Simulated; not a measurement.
Method: non-relativistic Kohn-Sham, exchange-only LDA, spin-polarised, spherical densities, point nucleus; open shells are filled with parallel spins first (spin-orbit coupling, left out, can overturn this in heavy ions); computed with a radial shooting solver on a logarithmic mesh with Libxc functionals. Response by self-consistent Sternheimer equations with the Hartree and adiabatic exchange-only LDA kernel. For heavy and open-shell atoms this level of theory can miss by tens of per cent. Estimate the static dipole polarisabilities of Rn8+ ([Xe] 4f14 5d10) and Au+ ([Xe] 4f14 5d10) and the C6 coefficients of the three pairs.

Answer. alpha = 1.444 and 13.30 bohr^3; C6 = 5.302 (Rn8+-Rn8+), 19.29 (Rn8+-Au+), 97.90 (Au+-Au+) hartree bohr^6.

Cost: of two timed runs behind this, the shorter took 3.2 s of wall time and the longer 4.8 s, on one thread (processor not recorded).
